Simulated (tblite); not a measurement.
Species: C₄H₅N₃.
Structure used (GFN2-xTB), in Å, numbered top down from 1:
```
atom  x, y, z in Å
C1    -2.1147   -0.7823    0.1984
C2    -1.3095    0.2680    0.0917
C3     0.1262    0.1522    0.1297
N4     0.8436   -0.9494    0.2684
C5     2.1137   -0.5161    0.2400
N6     2.2377    0.7836    0.0933
N7     0.9718    1.2082    0.0232
H8    -3.1855   -0.6823    0.1680
H9    -1.7066   -1.7707    0.3196
H10   -1.6956    1.2718   -0.0308
H11    2.9550   -1.1716    0.3296
H12    0.7650    2.1880   -0.0926
```

Method: GFN2-xTB as coded in tblite; computed harmonic values from a numerical Hessian at the method's own geometry, unscaled. The method is semi-empirical: single wavenumbers can be off by several per cent or more. One conformer, not necessarily the lowest.

Harmonic wavenumbers (cm⁻¹): 104.6, 192.2, 244.1, 454.8, 568.7, 614.1, 661.7, 690.0, 740.9, 862.8, 897.5, 949.3, 988.5, 1008.7, 1046.8, 1110.8, 1135.8, 1204.3, 1284.4, 1321.3, 1356.1, 1373.1, 1437.8, 1533.1, 1668.1, 3055.9, 3114.7, 3151.1, 3194.8, 3448.0.

A = 8508, B = 2139, C = 1709 MHz; mass 95.048 u (most abundant isotopes); point group Cs, symmetry number 1.

Q: Zero-point energy?

A: ½Σν̃ = 19707 cm⁻¹ = 235.75 kJ/mol.

Q: Give the ideal-gas entropy at 500 K and 1 bar in the rigid-rotor, harmonic-oscillator model (classical rotation).

A: Translation 176.40, rotation 118.32, vibration 92.82: S = 387.5 J/(mol K).

Q: And Cp and H(500 K) − H(0)?

A: Cp = 151.54 J/(mol K), of which vibrations give 118.28 (their classical limit is 30 R = 249.4); H(500 K) − H(0) = 43.59 kJ/mol without the zero-point energy, 26.96 from vibrations.

Q: Blend soft modes into free rotors: weight 1/[1 + (100 cm⁻¹/ν̃)⁴] for the oscillator and the rest for a rotor with moment μB/(μ + B), μ = h/(8π²ν), B = 10⁻⁴⁴ kg m². What vibrational entropy results?

A: 90.66 J/(mol K) in place of 92.82, which changes −T·S at 500 K by +1.08 kJ/mol.

Q: How do the functions run with temperature in this model?

A: 
```json
{"T (K)": "150", "S (J/(mol K))": "271.8", "Cp (J/(mol K))": "58.5", "H − H(0) (kJ/mol)": "6.62", "G − H(0) (kJ/mol)": "-34.16", "ln q(vib)": "0.75"}
{"T (K)": "250", "S (J/(mol K))": "307.3", "Cp (J/(mol K))": "84.1", "H − H(0) (kJ/mol)": "13.68", "G − H(0) (kJ/mol)": "-63.16", "ln q(vib)": "1.71"}
{"T (K)": "298.15", "S (J/(mol K))": "323.4", "Cp (J/(mol K))": "98.4", "H − H(0) (kJ/mol)": "18.07", "G − H(0) (kJ/mol)": "-78.34", "ln q(vib)": "2.22"}
{"T (K)": "400", "S (J/(mol K))": "356.4", "Cp (J/(mol K))": "127.4", "H − H(0) (kJ/mol)": "29.60", "G − H(0) (kJ/mol)": "-112.97", "ln q(vib)": "3.41"}
{"T (K)": "600", "S (J/(mol K))": "416.9", "Cp (J/(mol K))": "170.8", "H − H(0) (kJ/mol)": "59.75", "G − H(0) (kJ/mol)": "-190.42", "ln q(vib)": "5.99"}
{"T (K)": "900", "S (J/(mol K))": "494.2", "Cp (J/(mol K))": "209.2", "H − H(0) (kJ/mol)": "117.32", "G − H(0) (kJ/mol)": "-327.49", "ln q(vib)": "9.97"}
```

q(vib) and H(0) count from the zero-point level.

Q: Which modes carry the vibrational entropy at 500 K?

A: 104.6 cm⁻¹: 18.33; 192.2 cm⁻¹: 13.34; 244.1 cm⁻¹: 11.42; 454.8 cm⁻¹: 6.65; 568.7 cm⁻¹: 5.09; 614.1 cm⁻¹: 4.58 J/(mol K); the other 24 give 33.41 together.

Hindered rotation and anharmonicity are outside this model. Other conformers, if any are populated, would add a mixing term that is left out.

Time and hardware: the GFN2-xTB harmonic vibrations run behind this (12 atoms in its input) took 0.27 s (wall time) on one thread of Arm Neoverse V1, with a peak memory of 0.18 GiB. The host was shared with other jobs, which can slow a run.
